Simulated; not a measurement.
All-electron atom: Zn3+ in [Ar] 3d8 4s1 (not the ground configuration). Method: scalar-relativistic Kohn-Sham, BLYP, spin-polarised, spherical densities, finite nucleus; open shells are filled with parallel spins first; Fermi nuclear charge, rms radius 3.9283 fm; computed with a radial shooting solver on a logarithmic mesh with Libxc functionals.

Unscreened Slater integrals over Kohn-Sham orbitals (hartree). They are taken over the spin-up orbitals.

\begin{tabular}{lr}
integral & value \\ \hline
F0(4s,4s) & 0.46611 \\
F0(4s,3d) & 0.58525 \\
G2(4s,3d) & 0.063160 \\
F0(4s,3p) & 0.59286 \\
G1(4s,3p) & 0.042283 \\
F0(4s,3s) & 0.59497 \\
G0(4s,3s) & 0.030842 \\
F0(3d,3d) & 1.1814 \\
F2(3d,3d) & 0.55404 \\
F4(3d,3d) & 0.34616 \\
F0(3d,3p) & 1.2313 \\
F2(3d,3p) & 0.58625 \\
G1(3d,3p) & 0.71953 \\
G3(3d,3p) & 0.44027 \\
F0(3d,3s) & 1.2515 \\
G2(3d,3s) & 0.54830 \\
F0(3p,3p) & 1.2955 \\
F2(3p,3p) & 0.64810 \\
F0(3p,3s) & 1.3168 \\
G1(3p,3s) & 0.87134 \\
F0(3s,3s) & 1.3401 \\
\end{tabular}

Derived for the open shells (J is the average intra-shell exchange parameter used in DFT+U). 3d: Racah B = F2/49 - 5 F4/441 = 0.007382 hartree, C = 35 F4/441 = 0.02747 hartree, C/B = 3.72, F4/F2 = 0.625, J = (F2 + F4)/14 = 0.06430 hartree.

Cost: the run behind this needed 0.14 s (wall time) on one thread (processor not recorded).
